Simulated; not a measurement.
Values are calculated unless marked as measured or tabulated.
Question: Species: the radon ion Rn3+. Configuration: [Hg] 6p2 6d1 (not the ground configuration). Level of theory: scalar-relativistic Kohn-Sham, SCAN, spin-polarised, spherical densities, finite nucleus; open shells are filled with parallel spins first (spin-orbit coupling, left out, can overturn this in heavy ions); meta-GGA in the generalised Kohn-Sham scheme; Fermi nuclear charge, rms radius 5.6915 fm (a radial shooting solver on a logarithmic mesh with Libxc functionals). Some entries of the table are withheld. Estimate them.

| orbital | occ. | eigenvalue (eV) | <r^2> (bohr^2) |
|---|---|---|---|
| 1s up | 1 | -98699.61 | 0.0003153 |
| 1s down | 1 | -98699.55 | 0.0003153 |
| 2s up | 1 | -18034.39 | 0.004749 |
| 2s down | 1 | -18034.35 | 0.004749 |
| 2p up | 3 | -15298.31 | 0.004118 |
| 2p down | 3 | -15298.25 | 0.004118 |
| 3s up | 1 | -4463.556 | 0.03043 |
| 3s down | 1 | -4463.510 | 0.03043 |
| 3p up | 3 | -3686.053 | 0.03194 |
| 3p down | 3 | -3685.998 | 0.03194 |
| 3d up | 5 | -2938.109 | 0.02655 |
| 3d down | 5 | -2938.044 | 0.02655 |
| 4s up | 1 | -1097.760 | 0.1433 |
| 4s down | 1 | -1097.689 | 0.1433 |
| 4p up | 3 | -842.1009 | 0.1650 |
| 4p down | 3 | -842.0380 | 0.1650 |
| 4d up | 5 | -559.7349 | 0.1831 |
| 4d down | 5 | -559.6452 | 0.1830 |
| 4f up | 7 | -253.1977 | 0.1963 |
| 4f down | 7 | -253.0699 | 0.1962 |
| 5s up | 1 | -239.0800 | 0.6628 |
| 5s down | 1 | -238.9854 | 0.6643 |
| 5p up | 3 | -164.5662 | 0.8506 |
| 5p down | 3 | -164.5465 | 0.8495 |
| 5d up | 5 | -81.1461 | 1.307 |
| 5d down | 5 | -80.7219 | 1.287 |
| 6s up | 1 | -54.1993 | (1) |
| 6s down | 1 | -52.1255 | (2) |
| 6p up | 2 | -37.3850 | 5.119 |
| 6d up | 1 | -20.2362 | 9.900 |

Answer: 
(1) 6s up <r^2> (bohr^2): 3.484
(2) 6s down <r^2> (bohr^2): 3.413

Cost: the calculation behind this needed 0.29 s of wall time on one thread (processor not recorded).
